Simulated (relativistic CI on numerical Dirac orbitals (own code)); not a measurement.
**Electric-dipole lines of Rg92+**

Computed by Dirac-Coulomb-Breit CI, KLI orbitals optimised for each configuration, QED by a radiative potential, unscaled Slater integrals (own radial code, finite nucleus).

CI space (outside the closed core [Ne]): 3s2 3p6 3d, 3s2 3p5 3d2, 3s 3p6 3d2, 3s2 3p6 4s, 3s2 3p6 4p, 3s2 3p6 4d, 3s2 3p5 3d 4s, 3s2 3p6 4f, 3s2 3p5 3d 4p, 3p6 3d3, 3p5 3d4, 3p5 3d3 4s. Double excitations out of closed p, d and f shells are left out; levels of such configurations are missing from the list, as are those of other unlisted configurations, and high levels can miss mixing partners. These lack a partner that the ground configuration has and come out too high: 3s2 3p5 3d 4p.

| λ vac (nm) | Lower | Upper | A (s⁻¹) | gf | Branching (%) |
| --- | --- | --- | --- | --- | --- |
| 0.17868 | 3s2 3p6 3d 2D_3/2 [1] | 3s2 3p6 4f 2F°_5/2 [111] | 1.25e+15 | 3.58e+00 | 93.8 |
| 0.19028 | 3s2 3p6 3d 2D_5/2 [7] | 3s2 3p6 4f 2F°_7/2 [112] | 1.25e+15 | 5.44e+00 | 100.0 |
| 0.22194 | 3s2 3p6 3d 2D_5/2 [7] | 3s2 3p5 3d 4s 2D°_5/2 [85] | 2.11e+14 | 9.35e-01 | 99.6 |
| 0.22240 | 3s2 3p6 3d 2D_3/2 [1] | 3s2 3p5 3d 4s 2D°_3/2 [72] | 2.64e+14 | 7.83e-01 | 99.7 |
| 0.22252 | 3s2 3p6 3d 2D_3/2 [1] | 3s2 3p5 3d 4s 2F°_5/2 [71] | 1.54e+14 | 6.86e-01 | 99.5 |
| 0.22283 | 3s2 3p6 3d 2D_3/2 [1] | 3s2 3p5 3d 4s 2F°_5/2 [69] | 1.27e+14 | 5.66e-01 | 99.5 |
| 0.22303 | 3s2 3p6 3d 2D_5/2 [7] | 3s2 3p5 3d 4s 2F°_7/2 [81] | 2.15e+14 | 1.28e+00 | 99.6 |
| 0.37745 | 3s2 3p6 3d 2D_3/2 [1] | 3s2 3p5 3d2 2D°_3/2 [34] | 2.37e+14 | 2.02e+00 | 99.9 |
| 0.37800 | 3s2 3p6 3d 2D_5/2 [7] | 3s2 3p5 3d2 2P°_3/2 [45] | 1.56e+14 | 1.34e+00 | 99.9 |
| 0.37810 | 3s2 3p6 3d 2D_3/2 [1] | 3s2 3p5 3d2 2P°_1/2 [33] | 1.19e+14 | 5.09e-01 | 99.8 |
| 0.37930 | 3s2 3p6 3d 2D_5/2 [7] | 3s2 3p5 3d2 2F°_7/2 [44] | 1.46e+14 | 2.52e+00 | 99.9 |
| 0.38011 | 3s2 3p6 3d 2D_5/2 [7] | 3s2 3p5 3d2 2D°_5/2 [43] | 1.52e+14 | 1.97e+00 | 99.9 |
| 0.38712 | 3s2 3p5 3d2 2G°_7/2 [14] | 3s 3p6 3d2 2F_5/2 [50] | 8.81e+13 | 1.19e+00 | 33.5 |
| 0.38734 | 3s2 3p6 3d 2D_3/2 [1] | 3s2 3p5 3d2 4G°_5/2 [32] | 3.66e+13 | 4.94e-01 | 99.5 |
| 0.38752 | 3s2 3p5 3d2 2H°_11/2 [11] | 3s 3p6 3d2 2G_9/2 [49] | 1.60e+14 | 3.60e+00 | 60.6 |
| 0.38817 | 3s2 3p5 3d2 4F°_5/2 [4] | 3s 3p6 3d2 4F_5/2 [36] | 7.02e+13 | 9.51e-01 | 26.5 |
| 0.38823 | 3s2 3p5 3d2 2G°_7/2 [5] | 3s 3p6 3d2 4F_5/2 [36] | 1.76e+14 | 2.39e+00 | 66.6 |
| 0.38848 | 3s2 3p5 3d2 4G°_11/2 [23] | 3s 3p6 3d2 4F_9/2 [59] | 1.59e+14 | 3.59e+00 | 60.5 |
| 0.38857 | 3s2 3p5 3d2 2F°_7/2 [26] | 3s 3p6 3d2 2D_5/2 [60] | 1.53e+14 | 2.08e+00 | 58.5 |
| 0.38877 | 3s2 3p5 3d2 4G°_9/2 [9] | 3s 3p6 3d2 4F_7/2 [46] | 1.57e+14 | 2.85e+00 | 59.7 |
| 0.38891 | 3s2 3p5 3d2 4D°_3/2 [2] | 3s 3p6 3d2 4F_3/2 [35] | 9.91e+13 | 8.99e-01 | 37.8 |
| 0.38907 | 3s2 3p5 3d2 4F°_7/2 [10] | 3s 3p6 3d2 4F_5/2 [47] | 1.05e+14 | 1.43e+00 | 40.2 |
| 0.38922 | 3s2 3p5 3d2 2P°_3/2 [6] | 3s 3p6 3d2 4P_1/2 [37] | 2.47e+14 | 1.12e+00 | 93.7 |
| 0.39007 | 3s2 3p5 3d2 4D°_1/2 [3] | 3s 3p6 3d2 4F_3/2 [35] | 6.48e+13 | 5.91e-01 | 24.7 |
| 0.39029 | 3s2 3p5 3d2 4F°_5/2 [4] | 3s 3p6 3d2 4F_3/2 [35] | 9.18e+13 | 8.38e-01 | 35.0 |
| 0.39134 | 3s2 3p5 3d2 2G°_9/2 [18] | 3s 3p6 3d2 2G_9/2 [49] | 7.49e+13 | 1.72e+00 | 28.4 |
| 1.0041 | 3s2 3p5 3d 4s 4F°_9/2 [80] | 3s2 3p5 3d 4p 4G_11/2 [113] | 2.76e+13 | 5.01e+00 | 51.6 |
| 1.2085 | 3s2 3p6 3d 2D_5/2 [7] | 3s2 3p5 3d2 2D°_5/2 [30] | 1.08e+13 | 1.42e+00 | 99.7 |
| 1.2123 | 3s2 3p6 3d 2D_3/2 [1] | 3s2 3p5 3d2 2F°_5/2 [21] | 9.07e+12 | 1.20e+00 | 99.7 |
| 1.2210 | 3s2 3p6 3d 2D_3/2 [1] | 3s2 3p5 3d2 2D°_3/2 [20] | 8.35e+12 | 7.46e-01 | 99.9 |

Terms are leading LS components. Brackets give the number of a level in order of energy, since labels repeat. The list gives strong lines, with weight on those to low levels, without lines whose two gauges differ by over a factor of 2.5, among the lowest 200 of 570 levels, so that lines to higher ones, which can be the strongest, are missing. Levels whose partners in the same complex of configurations lie outside the list can be far off, and so can their lines. Rates are taken at the computed energies, electric ones in the length gauge.

At this charge energies of transitions that change n are usually good to better than 1 %, and those within a shell (Δn = 0) to a few per cent.

(1) From the table, what is the radiative lifetime of 3s 3p6 3d2 4F_3/2?

Results:

(1) The listed rates from this level add up to about 2.56e+14 s⁻¹, 97 % of its decay; with all channels τ = 3.81e-15 s.

LS names give the leading component of a level, which can be under half, so a name can repeat, a term be missing and a line seem to break the LS rules.

Time and hardware: the run behind this needed 0.87 s of wall time on one thread of Arm Neoverse N1. The host was shared with other jobs, which can slow a run.
